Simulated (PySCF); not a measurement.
Isomers of C5H4F4, one GFN2-xTB conformer each. Single-point energies are computed at PBE0/pcSseg-1 (PySCF, gas phase, no added dispersion term), electronic only.

Question: Rank them by PBE0/pcSseg-1 energy, lowest first (kcal/mol).
A. `[CH2:1]=[C:2](/[CH:3]=[CH:4]/[F:5])[C:6]([F:7])([F:8])[F:9]` with C1–C2–C3–C4 180°
B. `FC1=C(C(F)(F)F)CC1`

Answer: A (0.0), B (2.1).

As drawn, the higher has a four-membered ring, which the lower lacks. Neighbours under 2.5 kcal/mol apart (C=C(/C=C/F)C(F)(F)F and FC1=C(C(F)(F)F)CC1) can change places with a better method, another conformer or zero-point energy. GFN2-xTB itself gives, in the same order: 3.7, 0.0. GFN2-xTB puts FC1=C(C(F)(F)F)CC1 lowest instead.

Which frontier levels, dipoles and rotational constants go with these structures?

```
             SMILES  HOMO (eV, PBE0/pcSseg-1)  LUMO (eV)  dipole (D)      A, B, C (MHz)
C=C(/C=C/F)C(F)(F)F                     -7.34      -1.47        1.81  2714, 1095, 902.8
 FC1=C(C(F)(F)F)CC1                     -7.97      -0.35        3.32   2558, 1262, 1003
```

As an exercise, what shares would exp(−E/RT) give at 500 K from these electronic energies alone (no entropy, no degeneracies)?

RT = 0.994 kcal/mol: C=C(/C=C/F)C(F)(F)F 89.0 %, FC1=C(C(F)(F)F)CC1 11.0 %.

Cost: of two timed runs behind this (PBE0/pcSseg-1 NMR shielding; inputs of 13 atoms), the shorter took 24 s of wall time and the longer 33 s, on one thread (processor not recorded).
